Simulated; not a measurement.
The neptunium ion Np33+, 60 electrons, occupied as [Kr] 4d10 4f12 5d2 (not the ground configuration).

Calculated with a radial shooting solver on a logarithmic mesh with Libxc functionals: Dirac Kohn-Sham, OLYP, spin-unpolarised, spherical densities, point nucleus; open shells are shared between the two j in proportion to 2j + 1.

Energy parts (eV):
part                       energy
total                  -771134.25
kinetic                 954645.80
electron-nucleus      -1933862.45
Hartree                 220446.98
exchange-correlation    -12364.58

Orbitals (lengths in bohr, moments of r in powers of bohr; r(90%) holds 90 % of the orbital's charge):
| orbital | occ. | eigenvalue (eV) | r(90%) | <1/r> | <r> | small-component weight |
|---|---|---|---|---|---|---|
| 1s1/2 | 2 | -120016.6 | 0.0249 | 125.5 | 0.01342 | 1.31e-01 |
| 2s1/2 | 2 | -23381.40 | 0.0879 | 31.80 | 0.05553 | 3.09e-02 |
| 2p1/2 | 2 | -22589.22 | 0.0761 | 31.66 | 0.04492 | 3.10e-02 |
| 2p3/2 | 4 | -18544.39 | 0.0899 | 23.08 | 0.05528 | 2.61e-02 |
| 3s1/2 | 2 | -6700.122 | 0.213 | 11.57 | 0.1444 | 1.07e-02 |
| 3p1/2 | 2 | -6342.209 | 0.205 | 11.46 | 0.1356 | 1.06e-02 |
| 3p3/2 | 4 | -5403.205 | 0.231 | 9.185 | 0.1541 | 9.18e-03 |
| 3d3/2 | 4 | -4843.683 | 0.206 | 9.089 | 0.1327 | 9.07e-03 |
| 3d5/2 | 6 | -4653.789 | 0.213 | 8.637 | 0.1381 | 8.71e-03 |
| 4s1/2 | 2 | -2448.333 | 0.442 | 5.041 | 0.3095 | 4.02e-03 |
| 4p1/2 | 2 | -2286.388 | 0.444 | 4.933 | 0.3070 | 3.92e-03 |
| 4p3/2 | 4 | -2029.314 | 0.490 | 4.161 | 0.3408 | 3.39e-03 |
| 4d3/2 | 4 | -1773.505 | 0.492 | 4.003 | 0.3340 | 3.20e-03 |
| 4d5/2 | 6 | -1724.954 | 0.505 | 3.848 | 0.3436 | 3.07e-03 |
| 4f5/2 | 5.14286 | -1391.700 | 0.492 | 3.626 | 0.3234 | 2.77e-03 |
| 4f7/2 | 6.85714 | -1378.209 | 0.498 | 3.569 | 0.3278 | 2.72e-03 |
| 5d3/2 | 0.8 | -929.0204 | 0.939 | 2.063 | 0.6645 | 1.35e-03 |
| 5d5/2 | 1.2 | -912.6047 | 0.957 | 2.009 | 0.6777 | 1.31e-03 |

The highest occupied level is 5d5/2 at -912.60 eV. Summed over all electrons, <r^2> = 5.213 bohr^2, which gives a Langevin (diamagnetic) susceptibility term of -4.13 x 10^-6 cm^3/mol.

Run time: the run behind this needed 0.15 s on one thread (processor not recorded).
